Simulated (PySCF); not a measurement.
Compound: C6H4BrNO2.
InChI=1S/C6H4BrNO2/c7-5-3-1-2-4-6(5)8(9)10/h1-4H

Linear response at CAM-B3LYP/def2-SVPD (PySCF, frozen core in the response, non-relativistic). Geometry: PBE0-D3(BJ)/def2-SVP; no solvent, vibrations or thermal averaging. The CAM-B3LYP/def2-SVPD calculation is non-relativistic and has no spin–orbit coupling, an omission that weighs most on bromine.

Static isotropic polarisability: 106.08 au (15.72 Å³), principal values 65.0, 117.9, 135.4 au.

(1) What is the polarisability at 1064 nm and at the sodium D line?

(2) What is the isotropic C6 coefficient between two such molecules, C6 = (3/π)∫α(iω)² dω?

(3) Which effective excitation energy ω̄ makes London's formula C6 = (3/4)α²ω̄ exact here?

(4) What n − 1 at the D line would an ideal gas of it have at 273.15 K and 1 atm (2.6868 × 10¹⁹ cm⁻³), by n − 1 = 2π·N·α′?

(5) What molar refraction at the D line follows from R = (4π/3)·N_A·α′, with α′ the polarisability volume?

(6) What three-body coefficient follows from the one-pole estimate C9 = (3/4)·α·C6?

(7) How anisotropic is the static polarisability, by Δα² = ½[(α1 − α2)² + (α2 − α3)² + (α3 − α1)²]?

(8) The lowest 6 singlets have (eV, f): 4.02, 0.013; 4.53, 0.018; 4.59, 0.031; 5.29, 0.046; 5.67, 0.024; 5.86, 0.037. What share of the static polarisability do they carry in the sum over states α = Σ f/ω²?

(9) How many electrons N does the Slater–Kirkwood formula C6 = (3/4)·√N·α^(3/2) need to give this C6?

Results:

(1) 107.52 au at 1064 nm (+1.3 %), 111.11 au at 589.3 nm (+4.7 %). The rise at 589.3 nm is 3.51 times that at 1064 nm; a pure ω² law gives 3.26. The lowest singlet lies at 309 nm, shorter than both wavelengths.

(2) 4181 au (Eh·bohr⁶) by a ten-point quadrature over imaginary frequencies, which is 2500 eV·Å⁶ or 241 J·nm⁶/mol.

(3) ω̄ = 4·C6/(3α²) = 0.495 Eh = 13.5 eV. A one-pole form α(ω) = α/(1 − ω²/ω̄²) fitted to the 1064 nm value gives 10.1 eV.

(4) 27.79 × 10⁻⁴, a formal value whether or not that pressure can be reached.

(5) α′ = 16.46 Å³ gives R = 41.53 cm³/mol, for isolated, non-vibrating species.

(6) 333000 au. This is an estimate from the two numbers above, not a computed integral.

(7) Δα = 63.5 au, or 0.60 of the isotropic value.

(8) 4.89 au, 4.6 % of α; the largest term, 1.21 au, is that of the state at 5.29 eV. Their oscillator strengths add up to 0.17. Higher states carry the rest.

(9) N = (4·C6/3)²/α³ = 26.0; the species has 98 electrons in all.

Conformer computed: `[O:1]=[N+:2]([O-:3])[c:4]1[cH:5][cH:6][cH:7][cH:8][c:9]1[Br:10]`: O1–N2–C4–C5 -143°.

Run time: the TDDFT CAM-B3LYP/def2-SVPD run behind this (14 atoms in its input) took 95 s of wall time on one thread of Arm Neoverse V1, with a peak memory of 1.5 GiB. The host was shared, so the time is rough.
